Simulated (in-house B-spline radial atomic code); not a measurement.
Orbital energies and mean radii along the 25-electron series, configuration 1s2 2s2 2p6 3s2 3p6 3d3/2(4) 3d5/2(3). The effective charge is n√(-2ε), a non-relativistic measure. Computed with an all-electron radial atomic-structure program (B-spline basis): Dirac-Hartree-Fock, jj configuration that fills j = l - 1/2 first, finite nuclei.

For ions that NIST doesn't list, the configuration is carried over from the isoelectronic series.

```csv
ion,Z,energy of 3s1/2 (Eh),mean radius of 3s1/2 (bohr),energy of 3d5/2 (Eh),mean radius of 3d5/2 (bohr),effective charge of 3s1/2
Hs83+,108,-572.5,0.11081,-435.02,0.10996,101.51
Mt84+,109,?,?,?,?,?
Ds85+,110,?,?,?,?,?
Rg86+,111,-620.62,0.10569,-465.29,0.10645,105.69
Cn87+,112,-637.42,0.10403,-475.61,0.10533,107.11
Fl89+,114,?,?,?,?,?
Mc90+,115,-690.32,0.099164,-507.24,0.10209,111.47
Lv91+,116,-708.82,0.097582,-518.01,0.10105,112.95
Ts92+,117,-727.79,0.096015,-528.9,0.10004,114.46
Og93+,118,-747.25,0.094466,-539.9,0.09904,115.98
```

(1) Fill in the row of Mt84+.

(2) Fill in the row of Ds85+.

(3) Fill in the row of Fl89+.

(4) How does the screening of 3s1/2 change?

## Answers

(1) energy of 3s1/2 (Eh): -588.16; mean radius of 3s1/2 (bohr): 0.10908; energy of 3d5/2 (Eh): -445; mean radius of 3d5/2 (bohr): 0.10876; effective charge of 3s1/2: 102.89.

(2) energy of 3s1/2 (Eh): -604.19; mean radius of 3s1/2 (bohr): 0.10737; energy of 3d5/2 (Eh): -455.09; mean radius of 3d5/2 (bohr): 0.10759; effective charge of 3s1/2: 104.29.

(3) energy of 3s1/2 (Eh): -672.25; mean radius of 3s1/2 (bohr): 0.10077; energy of 3d5/2 (Eh): -496.58; mean radius of 3d5/2 (bohr): 0.10315; effective charge of 3s1/2: 110.

(4) Z less the effective charge goes from 6.49 at Z = 108 to 2.02 at Z = 118.

Time and hardware: 10 timed runs behind this took 0.23 to 0.38 s of wall time each (median 0.3 s), on one thread (processor not recorded).
